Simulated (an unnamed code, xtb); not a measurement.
Final energies of H12Si5, multiplicity 1 in kcal/mol relative to the start "[SiH3][Si]([SiH3])([SiH3])[SiH3]", each level at its own relaxed geometry (xtb for GFN2-xTB, else the unnamed code in def2-TZVP; the unnamed code runs restricted). A few starts can't show that the lowest structure is among them.

Each isomer stands in the conformation that its start led to.

The structure taken as zero, at B3LYP (VWN5)/def2-TZVP:

```xyz
17

Si    -0.4000     0.2189     2.3116
Si     2.3187     0.0920    -0.4080
Si    -1.0704     1.7546    -1.1519
Si    -0.8483    -2.0655    -0.7517
Si     0.0000     0.0000     0.0000
H      0.2656    -0.8772     3.0593
H      0.1266     1.5146     2.8088
H     -1.8563     0.1638     2.5936
H      2.8765     1.3863     0.0579
H      2.5958    -0.0440    -1.8600
H      3.0155    -1.0055     0.3085
H     -0.8322     1.6378    -2.6124
H     -0.5515     3.0681    -0.6945
H     -2.5344     1.7172    -0.9097
H     -0.1879    -3.1879    -0.0391
H     -2.3098    -2.1469    -0.5049
H     -0.6076    -2.2264    -2.2076
```
Charge 0, spin multiplicity 1.

Some of these ends are very flat (a mode under 20 cm⁻¹), so their symmetry is not resolved and earns no star.

```csv
start,ends at B3LYP (VWN5) as,GFN2-xTB,PBE,B3LYP (VWN5)
[SiH3][SiH2][SiH2][SiH2][SiH3],same bonds (C1),-0.8,3.4,3.0
[SiH3][Si]([SiH3])([SiH3])[SiH3],same bonds (Td),0.0,0.0,0.0
[SiH3][SiH2][SiH]([SiH3])[SiH3],same bonds (C1),-0.7,1.9,1.5
```
